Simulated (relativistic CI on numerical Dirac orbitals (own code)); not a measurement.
Level scheme of Fr V

Calculated at this level of theory: Dirac-Coulomb-Breit CI, orbitals from a KLI potential per configuration, a model potential for QED, valence Slater integrals scaled by 0.85, P86 correlation energy added to each configuration (own radial code, finite nucleus).

CI space (outside the closed core [Xe] 4f14 5d10): 6s²6p³, 6s6p⁴, 6s²6p²6d, 6p⁵, 6s²6p²6f, 6s²6p²5f, 6s²6p²7s, 6s6p³6d, 6s²6p²7p, 6s²6p5f6d, 6s6p³6f, 6s²6p²7d, 6s²6p²8s, 6s²6p6d², 6s²6d³, 6s²6d²6f, 6s²5f6d², 6s²6d²7s, 6s6p6d³. Double excitations out of closed p, d and f shells are left out; levels of such configurations are missing from the list, as are those of other unlisted configurations, and high levels can miss mixing partners. These lack a partner that the ground configuration has and come out too high: 6s²6p²7p, 6s6p³6f, 6s²6p²7d, 6s²6p²8s.

The lowest level is 6s²6p³ ²P°3/2, with 39 % of that term; Hund's rules for 6s²6p³ give ⁴S° with J = 3/2, of which the calculation keeps J, while another term leads.

```csv
No.,Configuration,Term,J,E (eV),%,Next component (%),jj configuration (%)
1,6s²6p³,²P°,3/2,0.0000,39,37 ⁴S°,6p3/2 (96)
2,6s²6p³,²D°,3/2,4.7432,48,48 ⁴S°,6p1/2 6p3/2^2 (96)
3,6s²6p³,²D°,5/2,5.6468,98,1 6s6p³6d ²D°,6p1/2 6p3/2^2 (98)
4,6s²6p³,²P°,1/2,6.9731,98,1 6s²6p6d² ²P°,6p1/2 6p3/2^2 (98)
5,6s²6p³,²P°,3/2,11.8649,56,27 ²D°,6p3/2^3 (96)
6,6s²6p²6d,⁴F,3/2,17.9169,37,29 ²D,6p1/2^2 6d3/2 (90)
7,6s6p⁴,⁴P,5/2,18.1317,47,17 6s²6p²6d ⁴P,6s 6p3/2^2 (55)
8,6s6p⁴,⁴P,5/2,20.0546,25,24 6s²6p²6d ⁴F,6p1/2^2 6d5/2 (55)
9,6s²6p²5f,⁴G°,5/2,20.3631,41,29 ²F°,6p1/2^2 5f5/2 (95)
10,6s²6p²7s,⁴P,1/2,20.5425,36,15 ²S,6p1/2^2 7s (64)
11,6s²6p²5f,²F°,7/2,20.8705,24,20 ⁴D°,6p1/2^2 5f7/2 (94)
12,6s6p⁴,⁴P,3/2,21.2036,34,17 ²D,6s 6p3/2^2 (46)
13,6s6p⁴,⁴P,1/2,21.4135,31,19 ²S,6s 6p3/2^2 (42)
14,6s²6p²6d,²F,5/2,23.0690,47,44 ⁴F,6p1/2 6p3/2 6d3/2 (95)
15,6s²6p²6d,²P,3/2,23.1117,45,23 ⁴F,6p1/2 6p3/2 6d3/2 (61)
16,6s²6p²6d,⁴D,3/2,23.1300,28,18 ²D,6p1/2 6p3/2 6d5/2 (40)
17,6s²6p²6d,⁴D,1/2,23.1353,71,20 ²P,6p1/2 6p3/2 6d3/2 (94)
18,6s²6p²6d,⁴F,7/2,23.5111,68,23 ⁴D,6p1/2 6p3/2 6d5/2 (83)
19,6s²6p²6d,²F,7/2,23.8069,47,28 ⁴D,6p1/2 6p3/2 6d3/2 (66)
20,6s²6p²6d,²D,5/2,23.9077,30,25 ²F,6p1/2 6p3/2 6d5/2 (76)
21,6s²6p²6d,²G,9/2,24.3592,50,49 ⁴F,6p1/2 6p3/2 6d5/2 (97)
22,6s²6p²5f,⁴G°,7/2,24.9812,53,40 ²G°,6p1/2 6p3/2 5f5/2 (90)
23,6s²6p²5f,⁴G°,5/2,25.0573,41,39 ²D°,6p1/2 6p3/2 5f5/2 (94)
24,6s²6p²6d,²P,1/2,25.0949,45,13 ⁴D,6p1/2 6p3/2 6d5/2 (38)
25,6s²6p²6d,⁴P,5/2,25.2684,31,27 ²D,6p1/2 6p3/2 6d3/2 (49)
26,6s²6p²5f,⁴G°,9/2,25.2790,63,28 ⁴F°,6p1/2 6p3/2 5f7/2 (90)
27,6s²6p²7p,⁴D°,1/2,25.3410,44,38 ²P°,6p1/2^2 7p1/2 (98)
28,6s²6p²6d,⁴D,3/2,25.4559,29,28 ²D,6p1/2 6p3/2 6d5/2 (61)
29,6s²6p²5f,⁴D°,7/2,25.4639,48,40 ²G°,6p1/2 6p3/2 5f7/2 (77)
30,6s²6p²5f,⁴F°,3/2,25.4951,68,15 ²D°,6p1/2 6p3/2 5f5/2 (98)
31,6s²6p²5f,⁴D°,5/2,25.7643,35,33 ²D°,6p1/2 6p3/2 5f7/2 (92)
32,6s²6p²5f,²G°,9/2,25.7674,50,23 ⁴F°,6p1/2 6p3/2 5f5/2 (51)
33,6s²6p²7s,⁴P,3/2,25.8887,71,9 ²P,6p1/2 6p3/2 7s (81)
34,6s²6p²6d,⁴P,3/2,26.1080,23,18 ²P,6p1/2 6p3/2 6d3/2 (48)
35,6s²6p²6d,²G,7/2,26.1711,44,36 ²F,6p1/2 6p3/2 6d5/2 (74)
36,6s²6p²5f,⁴G°,11/2,26.2529,54,45 ²H°,6p1/2 6p3/2 5f7/2 (94)
37,6s²6p²5f,²F°,7/2,26.3628,53,36 ⁴F°,6p1/2 6p3/2 5f7/2 (78)
38,6s²6p²6d,²F,5/2,26.3651,35,27 ²D,6p1/2 6p3/2 6d5/2 (38)
39,6s²6p²6d,⁴P,1/2,26.4236,30,21 6s²6p²7s ²P,6p1/2 6p3/2 6d3/2 (52)
40,6s²6p²5f,²F°,5/2,26.4533,43,23 ⁴D°,6p1/2 6p3/2 5f5/2 (92)
41,6s²6p²7s,²D,5/2,26.7277,48,41 ⁴P,6p1/2 6p3/2 7s (88)
42,6s²6p²5f,⁴D°,3/2,26.7965,49,25 ²D°,6p1/2 6p3/2 5f5/2 (76)
43,6s²6p²7s,²P,1/2,26.9388,33,18 6s²6p²6d ²S,6p1/2 6p3/2 7s (45)
44,6s²6p²7s,²D,3/2,26.9529,23,22 6s6p⁴ ²D,6p1/2 6p3/2 7s (35)
45,6s²6p²5f,⁴D°,1/2,27.0395,61,37 ²P°,6p1/2 6p3/2 5f5/2 (90)
46,6s²6p²7p,⁴D°,3/2,27.0732,23,21 ²P°,6p1/2^2 7p3/2 (84)
47,6s²6p²5f,²G°,9/2,27.2239,50,43 ²H°,6p1/2 6p3/2 5f7/2 (58)
48,6s²6p²5f,²F°,7/2,27.3143,47,42 ²G°,6p1/2 6p3/2 5f5/2 (64)
49,6s²6p²5f,²F°,5/2,27.5677,62,24 ²D°,6p1/2 6p3/2 5f7/2 (93)
50,6s²6p²5f,²D°,3/2,27.6455,62,17 ²P°,6p1/2 6p3/2 5f7/2 (65)
51,6s²6p²6d,²D,3/2,27.6585,32,27 6s²6p²7s ²D,6p1/2 6p3/2 7s (50)
52,6s6p⁴,²D,5/2,27.7019,37,22 6s²6p²6d ⁴P,6p1/2 6p3/2 6d5/2 (32)
53,6s²6p²6d,²P,1/2,29.1746,36,25 6s6p⁴ ²S,6p3/2^2 6d3/2 (24)
54,6s6p⁴,²P,3/2,29.1891,50,20 6s²6p²6d ²D,6s 6p1/2 6p3/2^3 (44)
55,6s²6p²6d,²F,7/2,29.9131,48,41 ⁴D,6p3/2^2 6d5/2 (98)
56,6s²6p²6d,²P,1/2,30.0890,49,29 ²S,6p3/2^2 6d5/2 (76)
57,6s²6p²6d,⁴F,9/2,30.1410,50,49 ²G,6p3/2^2 6d5/2 (96)
58,6s²6p²7p,⁴P°,1/2,30.4528,37,32 ²S°,6p1/2 6p3/2 7p1/2 (97)
59,6s²6p²7p,⁴D°,3/2,30.7132,57,23 ²D°,6p1/2 6p3/2 7p1/2 (98)
60,6s²6p²6d,²F,7/2,31.3285,63,23 ²G,6p3/2^2 6d3/2 (88)
61,6s²6p²6d,²D,5/2,31.3440,32,26 ²F,6p3/2^2 6d3/2 (72)
62,6s²6p²7p,²F°,5/2,31.3588,38,31 ²D°,6p1/2 6p3/2 7p1/2 (95)
63,6s²6p²5f,²G°,9/2,31.4154,44,43 ⁴F°,6p3/2^2 5f7/2 (97)
64,6s²6p²6d,⁴P,3/2,31.4333,30,22 ²P,6p3/2^2 6d3/2 (68)
65,6s²6p²5f,²F°,7/2,31.5704,33,26 ⁴F°,6p3/2^2 5f5/2 (54)
66,6s²6p²5f,²F°,5/2,31.5845,41,17 ⁴F°,6p3/2^2 5f5/2 (98)
67,6s²6p²6d,⁴P,1/2,31.7020,30,27 6s6p⁴ ²P,6p3/2^2 6d3/2 (59)
68,6s²6p²5f,²H°,11/2,31.7743,54,44 ⁴G°,6p3/2^2 5f7/2 (94)
69,6s²6p²7p,²D°,3/2,31.8279,28,26 ⁴S°,6p1/2 6p3/2 7p1/2 (69)
70,6s²6p²5f,²D°,3/2,31.8693,55,15 ⁴F°,6p3/2^2 5f5/2 (56)
```

Energies count from the lowest computed level; ° marks odd parity. Filled j subshells are mostly left out of the jj labels.

The mean weight of the leading LS term, summed over parents, in these 70 levels is 45 %, and that of the leading jj configuration (from the same eigenvectors) 74 %, so jj coupling describes them better and the LS labels are nominal.

At this charge configurations can still be misplaced by up to about 7 % of their energy. Levels and lines within the n = 5 or 6 shells can be off by up to 10 % or somewhat more, and those that change n by about 2 %, since core polarisation is missing. Levels that differ in their count of f electrons can be misplaced by several ten thousand cm⁻¹, since the correlation energy of f electrons is missing or only estimated; rates across such gaps can be off by orders of magnitude.

LS names give the leading component of a level, which can be under half, so a name can repeat, a term be missing and a line seem to break the LS rules.

Cost: the calculation behind this took 3.1 s on one thread of AMD EPYC 7R43 (Zen 3). The host was shared with other jobs, which can slow a run.
